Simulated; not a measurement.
`C[O][Sn]([NH2])([F])[F]` and `C[O][SnH]([NH2])[F]` differ in one atom or group.

PBE0-D4/def2-TZVP geometries, multiplicity 1. Each molecule was computed in one conformer, which needn't be the lowest.

Elements past krypton have def2 core potentials.

| property | `C[O][Sn]([NH2])([F])[F]` |
| --- | --- |
| HOMO–LUMO gap (PBE0/def2-TZVPP) / eV | 6.62 |
| LUMO energy (B3LYP/def2-TZVPP) / eV | -2.23 |
| size of the dipole moment (PBE/def2-TZVPP) / D | 2.07 |
| zero-point energy (PBE0-D4/def2-TZVP) / kJ/mol | 186.4 |
| HOMO–LUMO gap (B3LYP/def2-TZVPP) / eV | 6.01 |
| HOMO energy (B3LYP/def2-TZVPP) / eV | -8.24 |

Task: Give the same properties after the change, and the shifts. (Estimate.)

Result: the program gave:
| property | `C[O][SnH]([NH2])[F]` | shift |
| --- | --- | --- |
| HOMO–LUMO gap (PBE0/def2-TZVPP) / eV | 7.05 | 0.43 |
| LUMO energy (B3LYP/def2-TZVPP) / eV | -1.13 | 1.10 |
| size of the dipole moment (PBE/def2-TZVPP) / D | 2.21 | 0.14 |
| zero-point energy (PBE0-D4/def2-TZVP) / kJ/mol | 198.2 | 11.8 |
| HOMO–LUMO gap (B3LYP/def2-TZVPP) / eV | 6.44 | 0.43 |
| HOMO energy (B3LYP/def2-TZVPP) / eV | -7.58 | 0.66 |

With PBE0 the HOMO rises by 0.65 eV and the LUMO rises by 1.09 eV, so the gap widens by about 0.44 eV. PBE moves the HOMO by 0.53 eV and ωB97M-V by 0.71 eV. Dipoles are sizes alone; their direction can turn.

B3LYP here is the variant with VWN-RPA as its local correlation; programs differ in this.

Positive LUMOs are unbound, so they and the gaps depend on the basis.

Wall times of runs on species here (11 atoms): PBE0-D4/def2-TZVPP single point (2 runs), 1.8 to 5.5 s each on 2 to 4 threads; PBE0-D4/def2-TZVP vibrational analysis (2 runs), 95 to 98 s each on 2 to 4 threads, plus one NVIDIA H100 GPU for one of the runs. The processor was Intel Xeon 6975P-C (where recorded). Some hosts and some GPUs were shared with other jobs. The program was a development build.
